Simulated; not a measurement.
Values are calculated unless marked as measured or tabulated.
Species: Th XXIX. Configuration: [Kr] 4d10 4f14 5s2.

Code: a radial shooting solver on a logarithmic mesh with Libxc functionals. Model: scalar-relativistic Kohn-Sham, PBEsol, spin-polarised, spherical densities, finite nucleus; Fermi nuclear charge, rms radius 5.7848 fm.

Energy parts (eV):
total: -709946.04
kinetic: 827840.34
electron-nucleus: -1742657.83
Hartree: 216246.13
exchange-correlation: -11374.68

Orbitals (lengths in bohr, moments of r in powers of bohr):
[
 {"orbital": "1s", "occ.": "2", "eigenvalue (eV)": "-110652.5", "<r>": "0.01411", "<r^2>": "0.0002787"},
 {"orbital": "2s", "occ.": "2", "eigenvalue (eV)": "-21142.75", "<r>": "0.05923", "<r^2>": "0.004173"},
 {"orbital": "2p", "occ.": "6", "eigenvalue (eV)": "-17834.63", "<r>": "0.05485", "<r^2>": "0.003686"},
 {"orbital": "3s", "occ.": "2", "eigenvalue (eV)": "-5850.977", "<r>": "0.1526", "<r^2>": "0.02667"},
 {"orbital": "3p", "occ.": "6", "eigenvalue (eV)": "-4925.965", "<r>": "0.1563", "<r^2>": "0.02834"},
 {"orbital": "3d", "occ.": "10", "eigenvalue (eV)": "-4095.430", "<r>": "0.1419", "<r^2>": "0.02352"},
 {"orbital": "4s", "occ.": "2", "eigenvalue (eV)": "-2004.064", "<r>": "0.3295", "<r^2>": "0.1224"},
 {"orbital": "4p", "occ.": "6", "eigenvalue (eV)": "-1698.386", "<r>": "0.3526", "<r^2>": "0.1409"},
 {"orbital": "4d", "occ.": "10", "eigenvalue (eV)": "-1381.590", "<r>": "0.3637", "<r^2>": "0.1517"},
 {"orbital": "4f", "occ.": "14", "eigenvalue (eV)": "-1043.662", "<r>": "0.3556", "<r^2>": "0.1467"},
 {"orbital": "5s", "occ.": "2", "eigenvalue (eV)": "-935.4992", "<r>": "0.6396", "<r^2>": "0.4553"}
]

The highest occupied level is 5s at -935.50 eV. The electron density at the nucleus is 5.722e+06 e/bohr^3 (large components only). Summed over all electrons, <r^2> = 6.062 bohr^2, which gives a Langevin (diamagnetic) susceptibility term of -4.8 x 10^-6 cm^3/mol.

Time and hardware: the run behind this took 0.2 s of wall time on one thread (processor not recorded).
